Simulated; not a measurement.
**Nudged elastic band run: CH$_{5}$GaO**

The input (input.yaml):

```yaml
crystal:
  periodic: [false, false, false]
  atoms:
    - { symbol: Ga, position_ang: [-1.234635, -0.344601, -0.968159] }
    - { symbol: O, position_ang: [-0.382651, 0.581682, 0.295178] }
    - { symbol: C, position_ang: [0.901405, 0.327694, 0.77263] }
    - { symbol: H, position_ang: [-0.447582, -1.553203, -1.5809] }
    - { symbol: H, position_ang: [-2.660889, 0.194781, -1.280596] }
    - { symbol: H, position_ang: [0.880826, 0.149165, 1.86311] }
    - { symbol: H, position_ang: [1.560414, 1.197499, 0.596829] }
    - { symbol: H, position_ang: [1.383113, -0.553017, 0.301908] }
basis:
  gaussian: { orbitals: def2-SVP }
hamiltonian:
  xc: pbe0
  dispersion: d4
neb:
  order_check: false
  images: 7
  f_tol: 0.05
  max_iterations: 60
  final_atoms:
    - { symbol: Ga, position_ang: [-2.04645756, -0.26256718, -1.33124436] }
    - { symbol: O, position_ang: [0.11895222, -0.35533477, -0.64694794] }
    - { symbol: C, position_ang: [0.74906818, 0.11986412, 0.52816004] }
    - { symbol: H, position_ang: [0.75506427, -0.75675923, -1.25029198] }
    - { symbol: H, position_ang: [-2.25790693, 0.49815937, 0.16588995] }
    - { symbol: H, position_ang: [-0.04776026, 0.55498291, 1.14560383] }
    - { symbol: H, position_ang: [1.49541593, 0.90023688, 0.30168972] }
    - { symbol: H, position_ang: [1.23362515, -0.69858209, 1.08714074] }
  initial_path:
    images:
      - { positions_ang: [[-1.234635, -0.344601, -0.968159], [-0.382651, 0.581682, 0.295178], [0.901405, 0.327694, 0.77263], [-0.447582, -1.553203, -1.5809], [-2.660889, 0.194781, -1.280596], [0.880826, 0.149165, 1.86311], [1.560414, 1.197499, 0.596829], [1.383113, -0.553017, 0.301908]] }
      - { positions_ang: [[-1.42122274, -0.47861591, -0.97085188], [-0.3115828, 0.32646699, 0.2390548], [0.92477197, 0.29203034, 0.75577841], [-0.3280954, -1.35758309, -1.47195952], [-2.68026041, 0.3608994, -1.2896771], [0.83060935, 0.20988968, 1.82928201], [1.48160837, 1.17992872, 0.50094428], [1.50417267, -0.53301614, 0.40742899]] }
      - { positions_ang: [[-1.60781049, -0.61263082, -0.97354475], [-0.2405146, 0.07125199, 0.1829316], [0.94813895, 0.25636669, 0.73892682], [-0.2086088, -1.16196318, -1.36301903], [-2.69963181, 0.5270178, -1.2987582], [0.7803927, 0.27061436, 1.79545403], [1.40280273, 1.16235844, 0.40505955], [1.62523233, -0.51301529, 0.51294998]] }
      - { positions_ang: [[-1.79439823, -0.74664572, -0.97623763], [-0.16944641, -0.18396302, 0.1268084], [0.97150592, 0.22070303, 0.72207523], [-0.0891222, -0.96634327, -1.25407855], [-2.71900322, 0.6931362, -1.3078393], [0.73017605, 0.33133904, 1.76162604], [1.3239971, 1.14478817, 0.30917483], [1.746292, -0.49301443, 0.61847097]] }
      - { positions_ang: [[-1.98098598, -0.88066063, -0.97893051], [-0.09837821, -0.43917802, 0.0706852], [0.99487289, 0.18503938, 0.70522364], [0.03036441, -0.77072335, -1.14513806], [-2.73837463, 0.8592546, -1.31692039], [0.6799594, 0.39206372, 1.72779806], [1.24519146, 1.12721789, 0.2132901], [1.86735166, -0.47301358, 0.72399196]] }
      - { positions_ang: [[-1.99735387, -0.72613727, -1.06700897], [-0.0440456, -0.41821721, -0.10872308], [0.93342171, 0.16874556, 0.66095774], [0.21153937, -0.76723232, -1.17142654], [-2.6182577, 0.76898079, -0.94621781], [0.49802948, 0.43279352, 1.5822495], [1.30774758, 1.07047264, 0.23539001], [1.70892004, -0.52940571, 0.81477915]] }
      - { positions_ang: [[-2.01372177, -0.57161391, -1.15508743], [0.010287, -0.3972564, -0.28813137], [0.87197054, 0.15245175, 0.61669184], [0.39271434, -0.76374129, -1.19771502], [-2.49814078, 0.67870698, -0.57551522], [0.31609957, 0.47352331, 1.43670094], [1.3703037, 1.01372738, 0.25748991], [1.55048841, -0.58579783, 0.90556635]] }
      - { positions_ang: [[-2.03008967, -0.41709055, -1.24316589], [0.06461961, -0.37629558, -0.46753965], [0.81051936, 0.13615793, 0.57242594], [0.5738893, -0.76025026, -1.2240035], [-2.37802385, 0.58843317, -0.20481263], [0.13416965, 0.51425311, 1.29115239], [1.43285981, 0.95698213, 0.27958981], [1.39205678, -0.64218996, 0.99635355]] }
      - { positions_ang: [[-2.04645756, -0.26256718, -1.33124436], [0.11895222, -0.35533477, -0.64694794], [0.74906818, 0.11986412, 0.52816004], [0.75506427, -0.75675923, -1.25029198], [-2.25790693, 0.49815937, 0.16588995], [-0.04776026, 0.55498291, 1.14560383], [1.49541593, 0.90023688, 0.30168972], [1.23362515, -0.69858209, 1.08714074]] }
```

Run as:

```bash
$ dft run input.yaml --threads 2 --pin off --max-ram 3072MiB --backend cpu --events-out ev --progress --plain --runs-dir out
```

Output, in part (warnings, iteration lines, the closing report on the highest movable image, with atoms numbered from 0):

```
NEB end point (image 0): max|allowed force component| = 2.332e-2 eV/Å (the criterion of neb.relax_end_points is 1.000e-2)
NEB end point (image 8): max|allowed force component| = 2.827e-2 eV/Å (the criterion of neb.relax_end_points is 1.000e-2)
NEB iter   1: max|band force component| = 4.536e0 eV/Å  barrier→ = 3.2649 eV  barrier← = 2.3499 eV  Δτ_max = 0.1938 Å  (236 SCF iters)
NEB iter   2: max|band force component| = 3.181e0 eV/Å  barrier→ = 2.7055 eV  barrier← = 1.7906 eV  Δτ_max = 0.2000 Å  (211 SCF iters)
NEB iter   3: max|band force component| = 5.400e0 eV/Å  barrier→ = 2.5051 eV  barrier← = 1.5902 eV  Δτ_max = 0.1001 Å  (208 SCF iters)
NEB iter   4: max|band force component| = 9.108e-1 eV/Å  barrier→ = 2.4349 eV  barrier← = 1.5199 eV  Δτ_max = 0.2000 Å  (205 SCF iters)
NEB iter   5: max|band force component| = 5.649e-1 eV/Å  barrier→ = 2.1144 eV  barrier← = 1.1994 eV  Δτ_max = 0.2000 Å  (201 SCF iters)
NEB iter   6: max|band force component| = 1.314e0 eV/Å  barrier→ = 2.4703 eV  barrier← = 1.5554 eV  Δτ_max = 0.0997 Å  (201 SCF iters)
NEB iter   7: max|band force component| = 1.032e0 eV/Å  barrier→ = 2.4971 eV  barrier← = 1.5821 eV  Δτ_max = 0.0993 Å  (201 SCF iters)
NEB iter   8: max|band force component| = 6.446e-1 eV/Å  barrier→ = 2.5119 eV  barrier← = 1.5969 eV  Δτ_max = 0.0932 Å  (199 SCF iters)
NEB iter   9: max|band force component| = 5.178e-1 eV/Å  barrier→ = 2.5114 eV  barrier← = 1.5964 eV  Δτ_max = 0.0994 Å  (199 SCF iters)
NEB iter  10: max|band force component| = 6.719e-1 eV/Å  barrier→ = 2.4305 eV  barrier← = 1.5155 eV  CI = image 4  Δτ_max = 0.0790 Å  (193 SCF iters)
NEB iter  11: max|band force component| = 3.987e-1 eV/Å  barrier→ = 2.4787 eV  barrier← = 1.5638 eV  CI = image 4  Δτ_max = 0.0559 Å  (191 SCF iters)
NEB iter  12: max|band force component| = 3.508e-1 eV/Å  barrier→ = 2.4711 eV  barrier← = 1.5561 eV  CI = image 4  Δτ_max = 0.0965 Å  (189 SCF iters)
NEB iter  13: max|band force component| = 2.085e-1 eV/Å  barrier→ = 2.4678 eV  barrier← = 1.5529 eV  CI = image 4  Δτ_max = 0.0993 Å  (193 SCF iters)
NEB iter  14: max|band force component| = 2.698e-1 eV/Å  barrier→ = 2.4619 eV  barrier← = 1.5470 eV  CI = image 4  Δτ_max = 0.0501 Å  (200 SCF iters)
NEB iter  15: max|band force component| = 1.415e-1 eV/Å  barrier→ = 2.4571 eV  barrier← = 1.5421 eV  CI = image 4  Δτ_max = 0.0503 Å  (198 SCF iters)
NEB iter  16: max|band force component| = 8.872e-2 eV/Å  barrier→ = 2.4527 eV  barrier← = 1.5378 eV  CI = image 4  Δτ_max = 0.0501 Å  (197 SCF iters)
NEB iter  17: max|band force component| = 1.069e-1 eV/Å  barrier→ = 2.4489 eV  barrier← = 1.5339 eV  CI = image 4  Δτ_max = 0.0501 Å  (193 SCF iters)
NEB iter  18: max|band force component| = 1.038e-1 eV/Å  barrier→ = 2.4456 eV  barrier← = 1.5306 eV  CI = image 4  Δτ_max = 0.0999 Å  (194 SCF iters)
NEB iter  19: max|band force component| = 4.143e-1 eV/Å  barrier→ = 2.4412 eV  barrier← = 1.5263 eV  CI = image 4  Δτ_max = 0.0504 Å  (196 SCF iters)
NEB iter  20: max|band force component| = 1.008e-1 eV/Å  barrier→ = 2.4399 eV  barrier← = 1.5250 eV  CI = image 4  Δτ_max = 0.1017 Å  (192 SCF iters)
NEB iter  21: max|band force component| = 4.180e-1 eV/Å  barrier→ = 2.4395 eV  barrier← = 1.5245 eV  CI = image 4  Δτ_max = 0.0504 Å  (196 SCF iters)
NEB iter  22: max|band force component| = 1.107e-1 eV/Å  barrier→ = 2.4394 eV  barrier← = 1.5245 eV  CI = image 4  Δτ_max = 0.1005 Å  (182 SCF iters)
NEB iter  23: max|band force component| = 1.648e-1 eV/Å  barrier→ = 2.4394 eV  barrier← = 1.5245 eV  CI = image 4  Δτ_max = 0.0499 Å  (189 SCF iters)
NEB iter  24: max|band force component| = 1.121e-1 eV/Å  barrier→ = 2.4394 eV  barrier← = 1.5244 eV  CI = image 4  Δτ_max = 0.0196 Å  (183 SCF iters)
NEB iter  25: max|band force component| = 4.170e-2 eV/Å  barrier→ = 2.4394 eV  barrier← = 1.5244 eV  CI = image 4  Δτ_max = 0.0000 Å  (365 SCF iters)
Total energy: -55521.51818443 eV, -2040.3781594411 hartree
Atom 0 at    -1.583724    -0.400756    -1.178242 Å, force     0.001232    -0.002532     0.002630 eV/Å
Atom 1 at     0.014185    -0.669593    -0.045850 Å, force    -0.001083     0.004864    -0.002981 eV/Å
Atom 2 at     0.885225     0.190370     0.637333 Å, force     0.000985    -0.001350     0.001796 eV/Å
Atom 3 at    -0.060581    -1.014462    -1.404443 Å, force    -0.000389    -0.000199    -0.000523 eV/Å
Atom 4 at    -2.645308     0.594131    -0.515855 Å, force    -0.000459     0.000374    -0.000877 eV/Å
Atom 5 at     0.335934     0.771895     1.400961 Å, force     0.000067    -0.000326    -0.000162 eV/Å
Atom 6 at     1.376891     0.913543    -0.040290 Å, force    -0.000131    -0.000537     0.000069 eV/Å
Atom 7 at     1.677379    -0.385128     1.146387 Å, force    -0.000223    -0.000294     0.000048 eV/Å
Dipole moment:     0.061888     0.222519     0.028561 e Å
```

It converged. Neighbouring images differ by up to 2.0 eV, so the band resolves the path poorly. A vibrational analysis at the climbing image gives one clearly imaginary mode, 1393i cm⁻¹: a first-order saddle point. The orbitals stay closed-shell, which can raise the energy where a bond breaks towards radicals; this wasn't checked here.

Final band (atoms are numbered from 1 in the order of the input):

```json
{"image": "0", "path coordinate (Å)": "0.00", "energy (kJ/mol)": "0.0", "Ga1–H4 (Å)": "1.57", "O2–H4 (Å)": "2.84"}
{"image": "1", "path coordinate (Å)": "1.04", "energy (kJ/mol)": "2.6", "Ga1–H4 (Å)": "1.57", "O2–H4 (Å)": "2.87"}
{"image": "2", "path coordinate (Å)": "2.07", "energy (kJ/mol)": "14.8", "Ga1–H4 (Å)": "1.56", "O2–H4 (Å)": "2.87"}
{"image": "3", "path coordinate (Å)": "3.11", "energy (kJ/mol)": "46.9", "Ga1–H4 (Å)": "1.54", "O2–H4 (Å)": "2.41"}
{"image": "4", "path coordinate (Å)": "4.14", "energy (kJ/mol)": "235.4", "Ga1–H4 (Å)": "1.66", "O2–H4 (Å)": "1.40"}
{"image": "5", "path coordinate (Å)": "4.64", "energy (kJ/mol)": "135.3", "Ga1–H4 (Å)": "2.04", "O2–H4 (Å)": "1.01"}
{"image": "6", "path coordinate (Å)": "5.14", "energy (kJ/mol)": "95.3", "Ga1–H4 (Å)": "2.59", "O2–H4 (Å)": "0.96"}
{"image": "7", "path coordinate (Å)": "5.64", "energy (kJ/mol)": "89.4", "Ga1–H4 (Å)": "2.79", "O2–H4 (Å)": "0.96"}
{"image": "8", "path coordinate (Å)": "6.14", "energy (kJ/mol)": "88.3", "Ga1–H4 (Å)": "2.85", "O2–H4 (Å)": "0.96"}
```

The run took 3.6 min on 2 threads of Intel(R) Xeon(R) Platinum 8488C (Sapphire Rapids) (shared host), peak memory 0.19 GiB.
